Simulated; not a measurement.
Program: an electronic-structure code.

The input (input.yaml):

```yaml
accuracy: low
crystal:
  lattice:
    - [5.4, 0.0, 0.0]
    - [2.7, 4.676537, 0.0]
    - [0.0, 0.0, 15.2768]
  atoms:
    - { symbol: Ru, position: [0.0, 0.0, 0.0654587] }
    - { symbol: Ru, position: [0.49999999, 0.0, 0.0654587] }
    - { symbol: Ru, position: [-1.0e-08, 0.50000001, 0.0654587] }
    - { symbol: Ru, position: [0.49999998, 0.50000001, 0.0654587] }
    - { symbol: Ru, position: [-0.17331221, 0.33931019, 0.19670627] }
    - { symbol: Ru, position: [0.323334, 0.3192347, 0.19839161] }
    - { symbol: Ru, position: [-0.15650311, 0.83336343, 0.20025439] }
    - { symbol: Ru, position: [0.33054338, 0.82146815, 0.2031541] }
    - { symbol: Ru, position: [-0.0112301, 0.01977847, 0.33859888] }
    - { symbol: Ru, position: [0.50100166, -0.00408657, 0.33883345] }
    - { symbol: Ru, position: [0.00605647, 0.48752681, 0.33417017] }
    - { symbol: Ru, position: [0.44640118, 0.49173096, 0.33963082] }
basis:
  ecutwfc: 420.0
kpoints:
  mp_grid: { grid: [2, 2, 1] }
hamiltonian:
  xc: pbesol
  pseudopotentials: { kind: paw, paw: { folder: soft_1 } }
scf:
  occupations: { method: fermi_dirac, width: 0.1 }
  lower_state_search: "off"
  max_iter: 3
md:
  timestep: 3
  n_steps: 25
  ensemble: nvt_langevin
  temperature: 750.0
  initial_velocities: maxwell_boltzmann
  seed: 754907
  friction: 0.005
  constraints: [{ sites: [0, 1, 2, 3] }]
```

Launched with:

```bash
$ dft run input.yaml --threads 2 --pin off --max-ram 5120MiB --backend cpu --events-out ev --progress --plain --runs-dir out
```

Q: What does the program answer?

A: The run did not converge.

```
[...]
Error: did not converge after 3 iterations: dr2 = 8.57e-1 (threshold 1.20e-8), under the density mixer `msr1`, which `scf.mixing.algorithm: auto` chose by the deck's other keys (type `scf.mixing.algorithm: msr1` to keep it); raise `scf.max_iter`, which need not help a stalled SCF, or adjust the mixing (`scf.mixing`) or, under a smearing, its width (`scf.occupations.width`, in either direction: another width is another result); this run sums exchange and correlation on more points than the dense …
```

A run of the calculation behind this (12 atoms in its input, 3 SCF iterations) lasted 3.2 s of wall time on 2 threads of Arm Neoverse V2, with a peak memory of 0.74 GiB. The host was shared with other jobs. The program was a development build.
